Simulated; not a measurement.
A geometry optimisation was started from the structure below. C2H7FSi2, drawn as [CH][Si@H]([SiH3])CF.

```xyz
12

F     -1.0422    -1.0189    -1.6900
Si     1.8867    -0.1615     0.2011
C     -0.5422     2.0546    -0.4567
Si    -0.2569     0.4270     0.4120
C     -1.3422    -0.8888    -0.3476
H      2.7396     0.8745     0.8022
H      2.1089    -1.4435     0.8857
H      2.2133    -0.3030    -1.2255
H     -1.6072     2.3466    -0.3521
H     -0.5862     0.5684     1.8378
H     -1.1643    -1.8555     0.1664
H     -2.4071    -0.5999    -0.2332
```
Charge 0, spin multiplicity 1.

Problem. What does the optimisation end at, by PBE0/def2-TZVP, restricted?

Solution. After 32 energy evaluations the energy has fallen by 342.2 kJ/mol and it rearranges, SMILES FC/[SiH]=C/[SiH3]. Against the intended bonding: No longer counted as bonds: Si2–Si4 (2.23 → 3.11 Å). Newly counted as bonds: Si2–C3 (3.35 → 1.84 Å). The end point (Cs): minimum.

Final geometry:
Distances (Å): F1–C5 1.381, Si2–C3 1.837, Si2–H6 1.491, Si2–H7 1.490, Si2–H8 1.491, C3–Si4 1.698, C3–H9 1.087, Si4–C5 1.891, Si4–H10 1.481, C5–H11 1.097, C5–H12 1.097; angles (°): C3–Si2–H6 112.1, C3–Si2–H7 109.3, C3–Si2–H8 112.1, H6–Si2–H7 108.2, H6–Si2–H8 106.9, H7–Si2–H8 108.2, Si2–C3–Si4 122.9, Si2–C3–H9 119.2, Si4–C3–H9 118.0, C3–Si4–C5 125.5, C3–Si4–H10 123.2, C5–Si4–H10 111.4, F1–C5–Si4 111.4, F1–C5–H11 108.7, F1–C5–H12 108.7, Si4–C5–H11 110.4, Si4–C5–H12 110.4, H11–C5–H12 107.1.

Another start of this set ends 378.5 kJ/mol lower at this level (the four-membered ring F[SiH]1C[SiH2]C1, Cs; bonds 4 C–H, 4 C–Si, 1 F–Si, 3 H–Si; its short Si···Si contact across the ring also meets the distance rule but is not a true bond). Bonds are judged by distance (1.2 times the sum of covalent radii, 1.32 for bridging hydrogen, 1.5 where pieces are held stiffly; atoms across a flat four-ring of two O, N, S or halogen bridges, and doubly bridged s-block atoms, are not joined).
